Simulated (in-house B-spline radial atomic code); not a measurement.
# Solving the quasi-particle equation for 7s of Ra

Configuration [Rn] 7s2, start PBE0; correlation leaves out the 12 deepest shells. Computed with an all-electron radial atomic-structure program (B-spline basis): all electrons, scalar-relativistic (spin-free one-electron X2C), finite nucleus, each spin shell either full or empty, empty states to l = 9 with an (l + 1/2)⁻⁴ tail; G0W0 by contour deformation at full frequency.

At the mean-field level ε = -3.749 eV the matrix elements are Σx = -6.651 eV, v_xc = -6.055 eV and Σc(ε) = -1.3 eV, and the slope of the correlation self-energy is dΣc/dω = -0.1401. The quasi-particle energy solves E = ε + Σx − v_xc + Σc(E).

Task: What does the linearised equation give?

Result: Z = 1/(1 − dΣc/dω) = 1/1.1401 = 0.8771. The first-order shift is Σx − v_xc + Σc(ε) = -6.651 − (-6.055) + (-1.3) = -1.896 eV, so E ≈ ε + Z × shift = -3.749 + 0.8771 × (-1.896) = -5.412 eV.

Task: How does that compare with the full solution and with static screening?

Result: Solving the equation at full frequency dependence gives E = -5.404 eV, where Σc = -1.060 eV and the weight is 0.860; the linearised value is off by 8 meV. Leaving Z out would give -5.645 eV. Static COHSEX puts -2.368 eV in place of Σc and gives -6.713 eV, 1.31 eV deeper. The tabulated removal energy is 5.278 eV (NIST, measured); the run leaves out spin-orbit coupling, Breit and QED terms.

Run time: the run behind this took 8.5 s (wall time) on one thread of Arm Neoverse N1. The host was shared with other jobs, which can slow a run.
